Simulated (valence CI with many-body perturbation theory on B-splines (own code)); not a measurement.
**E1 transitions of At LV**

Computed by relativistic CI+MBPT: three valence electrons over a frozen Dirac-Fock core [Ar] 3d10, a basis of 11 s, 11 p, 10 d, 8 f, 5 g, 2 h functions for each j, with the one-electron correlation potential Σ1, the two-electron term Σ2, the three-electron term Σ3, Breit, model QED; selected CI, second order for the rest, scaled by the run's own slope (own B-spline code, finite nucleus).

The last digits are not significant, and no measured levels were compared; by estimate large intervals hold to a few tenths of a per cent, small ones and those within an open d or f shell to about a per cent.

Lines 201 to 250 of 568 in falling wavelength, among levels below 1233.1 eV, chosen from the strongest by gf and those to the six lowest levels. Wavelengths and rates use the calculated energies. Electric multipoles are in the length gauge, E1 and E2 with the static RPA response of the core. Weak lines are less certain than strong ones. Lines between different terms over intervals too small for the method are left out, as are lines whose strength nearly cancels. Where a level lies close to another of its J and parity, the split of strength between their lines is uncertain. The highest levels of a list are the least certain.

Levels are named by their leading jj configuration (3d3/2^4 stands for four electrons in 3d with j = 3/2), which in mixed levels can hold well under half, so a name can repeat and another be missing. Letters in brackets count levels of one name in rising energy.

```
λ vac (Å)                          Upper                          Lower   A (s⁻¹)  S (a.u.)
    50.66     (4s 4p1/2 4d5/2) J=5/2 [a]     (4s 4p1/2 4p3/2) J=3/2 [a]  5.63e+11  2.17e-01
    50.63         (4s 4d5/2 4f5/2) J=9/2     (4s 4d3/2 4d5/2) J=7/2 [b]  1.27e+11  8.12e-02
    50.60         (4s 4d5/2 4f7/2) J=7/2     (4s 4p3/2 4f7/2) J=7/2 [a]  1.98e+11  1.01e-01
    50.59  (4p1/2 4p3/2 4d5/2) J=5/2 [b]          (4p1/2 4p3/2^2) J=5/2  1.42e+11  5.44e-02
    50.57         (4s 4d5/2 4f5/2) J=1/2         (4s 4p3/2 4f5/2) J=1/2  4.91e+11  6.27e-02
    50.56     (4s 4p1/2 4f5/2) J=5/2 [b]     (4s 4p1/2 4d3/2) J=3/2 [b]  2.29e+11  8.77e-02
    50.56     (4s 4d5/2 4f5/2) J=7/2 [b]     (4s 4d3/2 4d5/2) J=5/2 [c]  2.10e+11  1.07e-01
    50.52             (4s 4d5/2^2) J=7/2     (4s 4p3/2 4d5/2) J=7/2 [b]  1.84e+11  9.38e-02
    50.48     (4s 4p3/2 4d5/2) J=3/2 [b]             (4s 4p3/2^2) J=1/2  5.43e+11  1.38e-01
    50.46     (4s 4p3/2 4d5/2) J=5/2 [b]             (4s 4p3/2^2) J=3/2  1.10e+12  4.18e-01
    50.43  (4p1/2 4p3/2 4f5/2) J=5/2 [b]  (4p1/2 4p3/2 4d3/2) J=3/2 [b]  4.76e+11  1.81e-01
    50.38     (4s 4p3/2 4d5/2) J=7/2 [a]             (4s 4p3/2^2) J=5/2  4.89e+11  2.47e-01
    50.31     (4s 4d5/2 4f5/2) J=5/2 [b]     (4s 4p3/2 4f5/2) J=3/2 [b]  2.05e+11  7.73e-02
    50.31  (4p1/2 4p3/2 4d5/2) J=5/2 [b]          (4p1/2 4p3/2^2) J=3/2  1.06e+12  4.00e-01
    50.30  (4p1/2 4p3/2 4f5/2) J=3/2 [b]  (4p1/2 4p3/2 4d3/2) J=1/2 [b]  2.87e+11  7.22e-02
    50.23          (4p1/2 4d5/2^2) J=5/2  (4p1/2 4p3/2 4d5/2) J=5/2 [a]  3.53e+11  1.33e-01
    50.08     (4s 4d5/2 4f5/2) J=7/2 [b]     (4s 4p3/2 4f5/2) J=7/2 [a]  1.83e+11  9.08e-02
    50.07     (4s 4d5/2 4f5/2) J=3/2 [b]     (4s 4p3/2 4f5/2) J=3/2 [b]  2.80e+11  6.93e-02
    50.04     (4s 4d3/2 4d5/2) J=7/2 [b]     (4s 4p3/2 4d3/2) J=5/2 [a]  1.04e+11  5.15e-02
    49.98      (4p3/2^2 4d5/2) J=5/2 [b]                (4p3/2^3) J=3/2  1.44e+12  5.31e-01
    49.97     (4s 4p3/2 4f7/2) J=5/2 [a]     (4s 4p3/2 4d3/2) J=3/2 [b]  3.00e+11  1.11e-01
    49.95             (4s^2 4f5/2) J=5/2             (4s^2 4d3/2) J=3/2  2.57e+11  9.47e-02
    49.94      (4p1/2 4p3/2 4f5/2) J=1/2  (4p1/2 4p3/2 4d3/2) J=1/2 [b]  3.16e+11  3.89e-02
    49.91     (4s 4p3/2 4f5/2) J=3/2 [c]     (4s 4p3/2 4d3/2) J=1/2 [b]  3.32e+11  8.16e-02
    49.91         (4s 4p1/2 4f5/2) J=3/2         (4s 4p1/2 4d3/2) J=1/2  3.13e+11  7.69e-02
    49.87     (4s 4d5/2 4f5/2) J=5/2 [b]     (4s 4d3/2 4d5/2) J=5/2 [c]  1.23e+11  4.52e-02
    49.84          (4p1/2 4d5/2^2) J=3/2  (4p1/2 4p3/2 4d5/2) J=3/2 [a]  3.38e+11  8.27e-02
    49.81     (4s 4p1/2 4d5/2) J=5/2 [b]         (4s 4p1/2 4p3/2) J=5/2  1.33e+11  4.86e-02
    49.76     (4s 4d3/2 4f5/2) J=3/2 [a]             (4s 4d3/2^2) J=3/2  2.09e+11  5.08e-02
    49.61         (4s 4d5/2 4f5/2) J=1/2     (4s 4p3/2 4f5/2) J=3/2 [a]  3.47e+11  4.19e-02
    49.59     (4s 4p3/2 4f5/2) J=7/2 [b]     (4s 4p3/2 4d3/2) J=5/2 [b]  4.41e+11  2.12e-01
    49.47     (4s 4d3/2 4f5/2) J=5/2 [a]             (4s 4d3/2^2) J=3/2  1.56e+11  5.58e-02
    49.45     (4s 4d3/2 4f5/2) J=3/2 [b]             (4s 4d3/2^2) J=1/2  3.15e+11  7.53e-02
    49.40         (4s 4p1/2 4d5/2) J=3/2         (4s 4p1/2 4p3/2) J=5/2  2.62e+10  6.23e-03
    49.37          (4p1/2 4d5/2^2) J=9/2      (4p1/2 4p3/2 4d5/2) J=9/2  1.24e+11  7.39e-02
    49.36     (4s 4p3/2 4f5/2) J=3/2 [a]     (4s 4p3/2 4d3/2) J=1/2 [a]  2.04e+11  4.84e-02
    49.33         (4s 4d5/2 4f5/2) J=9/2         (4s 4d3/2 4d5/2) J=9/2  2.37e+11  1.40e-01
    49.30     (4s 4d3/2 4f5/2) J=7/2 [b]             (4s 4d3/2^2) J=5/2  4.38e+11  2.07e-01
    49.22  (4p1/2 4p3/2 4f7/2) J=7/2 [b]  (4p1/2 4p3/2 4d3/2) J=5/2 [b]  1.30e+11  6.12e-02
    49.20     (4s 4d3/2 4d5/2) J=5/2 [b]     (4s 4p3/2 4d3/2) J=3/2 [a]  3.42e+11  1.21e-01
    49.18     (4s 4d3/2 4f5/2) J=5/2 [b]             (4s 4d3/2^2) J=5/2  2.26e+11  7.97e-02
    49.17             (4s 4d5/2^2) J=3/2     (4s 4p3/2 4d5/2) J=3/2 [a]  3.02e+11  7.10e-02
    49.06         (4s 4d3/2 4f5/2) J=1/2             (4s 4d3/2^2) J=1/2  5.62e+11  6.55e-02
    48.99     (4s 4p3/2 4f7/2) J=9/2 [a]         (4s 4p3/2 4d3/2) J=7/2  3.94e+11  2.29e-01
    48.90     (4s 4p3/2 4f5/2) J=7/2 [a]     (4s 4p3/2 4d3/2) J=5/2 [a]  5.95e+11  2.75e-01
    48.80  (4p1/2 4p3/2 4f5/2) J=7/2 [b]  (4p1/2 4p3/2 4d3/2) J=5/2 [b]  7.65e+11  3.51e-01
    48.72             (4s 4d5/2^2) J=5/2     (4s 4p3/2 4d5/2) J=5/2 [a]  3.55e+11  1.22e-01
    48.68     (4s 4d5/2 4f5/2) J=3/2 [a]         (4s 4d3/2 4d5/2) J=3/2  5.05e+11  1.15e-01
    48.68     (4s 4p3/2 4f7/2) J=7/2 [b]     (4s 4p3/2 4d3/2) J=5/2 [b]  3.70e+11  1.69e-01
    48.65         (4s 4p3/2 4f5/2) J=5/2     (4s 4p3/2 4d3/2) J=3/2 [b]  1.76e+11  6.00e-02
```

Cost: the calculation behind this took 76 s of wall time on one thread of Arm Neoverse V2. The host was shared with other jobs.
